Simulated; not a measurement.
A nudged elastic band was laid between two geometries of CH9AlOSi2 (14 atoms, charge 0, multiplicity 1).

All numbers below come from RKS B3LYP-D4/def2-SVP.

- movable images: 5
- climbing image: yes
- spring: 5.0 eV/Å²
- optimiser: quadratic models (default)
- start path: through a guess of the saddle point
- force threshold: 0.05 eV/Å
- iteration limit: 60
- end points: relaxed

Image 0:

```xyz
14
Properties=species:S:1:pos:R:3
C -0.889 1.738 0.821
Si 0.281 0.711 1.909
Al 0.917 -1.375 0.785
O 0.526 -1.472 -0.877
Si 0.051 -1.250 -2.442
H -1.827 1.192 0.633
H -1.141 2.697 1.299
H -0.424 1.950 -0.155
H -0.369 0.435 3.232
H 1.511 1.515 2.215
H 1.651 -2.633 1.410
H -1.136 -2.103 -2.744
H -0.319 0.179 -2.680
H 1.157 -1.612 -3.376
```

Image 6:

```xyz
14
Properties=species:S:1:pos:R:3
C -1.307 1.632 1.126
Si 0.362 0.721 1.196
Al 0.295 -1.409 0.001
O 1.566 -1.518 -1.371
Si 0.277 -1.022 -2.690
H -2.100 1.045 1.618
H -1.241 2.607 1.634
H -1.612 1.808 0.082
H 0.746 0.534 2.634
H 1.419 1.590 0.586
H -0.030 -2.876 0.509
H -0.796 -1.243 -1.445
H 0.387 0.448 -2.286
H 2.023 -2.348 -1.565
```

Q: What changes between the two ends?

A: Bonds broken: Si5–H14. Bonds formed: O4–H14.

Q: Give the energies along the band, and the barrier.

A: The forces met the threshold. The highest image is number 4 of 0 to 6, 331.8 kJ/mol above the first end and 168.5 kJ/mol above the last; the last end lies 163.3 kJ/mol above the first. Neighbouring images differ by up to 3.4 eV, so the band resolves the path poorly. A vibrational analysis at the climbing image gives one clearly imaginary mode, 1562i cm⁻¹: a first-order saddle point. The orbitals stay closed-shell, which can raise the energy where a bond breaks towards radicals; this wasn't checked here.

```csv
image,path coordinate (Å),energy (kJ/mol),Si5–H14 (Å),O4–H14 (Å)
0,0.00,0.0,1.49,2.58
1,1.48,0.4,1.49,2.58
2,2.96,0.5,1.49,2.58
3,4.44,0.4,1.49,2.58
4,5.92,331.8,1.64,1.25
5,9.71,170.1,2.54,0.97
6,13.50,163.3,2.46,0.97
```

Q: What is the geometry of the highest image?

A: 
```xyz
14
Properties=species:S:1:pos:R:3
C -0.643 1.921 1.183
Si 0.591 0.643 1.856
Al 0.540 -1.386 0.480
O 0.364 -1.059 -1.223
Si -0.280 -1.186 -2.992
H -1.677 1.547 1.259
H -0.580 2.865 1.747
H -0.441 2.141 0.123
H 0.285 0.342 3.290
H 1.973 1.224 1.825
H 0.615 -2.914 0.895
H 0.598 -2.227 -3.636
H -1.599 -1.903 -2.842
H 0.239 -0.039 -1.935
```

The band took 38 iterations and of the order of 14 core-minutes.

Time of the run: 7.5 min on 2 threads of AMD EPYC 9R14 (Zen 4), on a shared host, peak memory 0.35 GiB.
